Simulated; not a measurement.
Consider the silylene formation by 1,1-elimination: `CC#C[SiH2]Cl` → `C#CC` + `[SiH]Cl`.

Computed with an electronic-structure code on PBE0-D4/def2-TZVP structures; ΔE is electronic, products minus reactants. CCSD(T)/CBS adds triple-zeta CCSD(T) − MP2 to the extrapolated MP2 energy (def2 sets, frozen cores). This one scheme is used for every species.

`CC#C[SiH2]Cl`:

```xyz
10

C     0.451   -1.357   -1.740
C     0.130   -0.471   -0.644
C    -0.135    0.269    0.275
Si   -0.533    1.376    1.643
Cl    0.772    1.068    3.201
H    -0.251   -2.193   -1.781
H     1.459   -1.763   -1.624
H     0.405   -0.826   -2.694
H    -0.399    2.787    1.220
H    -1.899    1.109    2.143
```

`C#CC`:

Cartesian coordinates in Å:
```
C -0.806 0.530 -1.400
C -0.237 0.156 -0.412
C 0.450 -0.296 0.781
H -1.311 0.862 -2.276
H 1.181 -1.071 0.539
H 0.979 0.530 1.262
H -0.256 -0.712 1.504
```

`[SiH]Cl`:

```xyz
3

Si   -0.218    0.317   -0.730
Cl   -0.047    0.805    1.282
H     0.266   -1.122   -0.552
```

| species | CCSD(T)/CBS(def2) energy (Eh) |
| --- | --- |
| `CC#C[SiH2]Cl` | -866.02658 |
| `C#CC` | -116.49627 |
| `[SiH]Cl` | -749.43948 |

Question: Work out ΔE.

Answer: ΔE = (-116.49627) + (-749.43948) − (-866.02658) = 0.09083 Eh = +238.5 kJ/mol.

Largest T1 diagnostic among the species: 0.013.

The D4 term adds +12.1 kJ/mol with B3LYP and +6.7 kJ/mol with PBE0; it sums over pairs of atoms, weighted by their polarisabilities, and B3LYP, whose exchange is more repulsive, gets the larger term. From PBE to PBE0 (25 % exact exchange), in def2-TZVPP and without D4, ΔE moves by +13.8 kJ/mol.

B3LYP here is the variant with VWN-RPA as its local correlation; programs differ in this.

Wall-clock times of runs on species here (3 to 10 atoms): PBE0-D4/def2-TZVPP single point (3 runs), 0.75 to 2.8 s each; PBE0-D4/def2-TZVP relaxation (3 runs), 4.9 to 27 s each; CCSD(T)/def2-TZVPP single point (3 runs), 2.2 s to 1.9 min each; PBE0-D4/def2-TZVP vibrational analysis (2 runs), 11 to 21 s each. They ran on 2 to 4 threads of Arm Neoverse V1 (where recorded). Some hosts were shared with other jobs. The program was a development build.
